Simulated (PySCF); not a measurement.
Species: C2H3BClSe (charge -1).
SMILES with atom numbers: `[Cl:1][BH:2]/[CH:3]=[CH:4]\[Se-:5]` (hydrogens: H6 on B2; H7 on C3; H8 on C4)

Theory: PBE0-D3(BJ)/def2-SVP geometry optimisation, gas phase (PySCF).

**Question.** What internal coordinates does the optimisation give?

**Answer.** 
```csv
bond,length (Å)
Cl1–B2,1.796
B2–C3,1.494
C3=C4,1.396
C4–Se5,1.824
B2–H6,1.220
C3–H7,1.103
C4–H8,1.104
```

A selection of angles:
```csv
angle,degrees
Cl1–B2–C3,126.3
Cl1–B2–H6,112.8
C3–B2–H6,120.8
B2–C3–C4,133.6
B2–C3–H7,113.5
C4–C3–H7,112.8
C3–C4–Se5,132.9
C3–C4–H8,114.0
Se5–C4–H8,113.2
```

Dihedral angles: Cl1–B2–C3–C4 0° (synperiplanar); B2–C3–C4–Se5 0° (synperiplanar).

C3 (alkene CH carbon) is planar (angles 133.6°, 113.5° and 112.8°, sum 360.0°, 0.00 Å off the plane of its three neighbours). The 5 heavy atoms lie in one plane (0.000 Å rms). Of the pairs four or more bonds apart, Cl1···Se5 is among the closest relative to their van der Waals radii: 3.68 Å, 101 % of the sum of Bondi's values. B2 (three-coordinate boron) is planar (angles 126.3°, 120.8° and 112.8°, sum 360.0°, 0.00 Å off the plane of its three neighbours). C4 (alkene CH carbon) is planar (angles 132.9°, 114.0° and 113.2°, sum 360.0°, 0.00 Å off the plane of its three neighbours).

Point group: Cs (every atom within 0.08 Å of its image). Whether it is a minimum is left open (no frequencies).

One conformer stands for the species.

Cost: the PBE0-D3(BJ)/def2-SVP geometry optimisation behind this (8 atoms in its input) took 46 s (wall time) on one thread of Arm Neoverse N1, with a peak memory of 0.52 GiB. The host was shared with other jobs.
